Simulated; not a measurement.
Final energies of CoH in kcal/mol relative to the state "triplet", each level at its own relaxed geometry (unnamed code in def2-TZVP; open shells unrestricted; singlets unrestricted at PBE, unrestricted at r2SCAN, unrestricted at B3LYP (VWN5), unrestricted at PBE0). An optimiser finds the nearest stationary point, so a lower structure may exist.

A dagger marks a broken-symmetry M_S = 0 solution, which mixes the singlet with higher spin states; where it is the zero, the whole column rests on it.

The multiplicity alone is fixed; the levels may sit in different spatial states of the open shells. CCSD(T) was run as well and is left out as doubtful (T1 = 0.195).

The structure taken as zero, at PBE0/def2-TZVP:

```xyz
2

Co    -0.0369     0.0334    -0.7605
H      0.0369    -0.0334     0.7605
```
Charge 0, spin multiplicity 3.

```csv
state,ends at PBE0 as,PBE,r2SCAN,B3LYP (VWN5),PBE0
triplet,bonds of the start (C∞v),0.0,0.0,0.0,0.0
singlet,bonds of the start (C∞v),13.9†,22.1†,17.1†,18.1†
quintet,bonds of the start (C∞v),31.3,23.9,26.7,___
```

Problem. Estimate the withheld PBE0 energies.

Solution. 
- quintet, PBE0: 21.0

singlet at PBE0: With <S²> = 1.00, this M_S = 0 solution mixes singlet and triplet and is not a pure singlet.
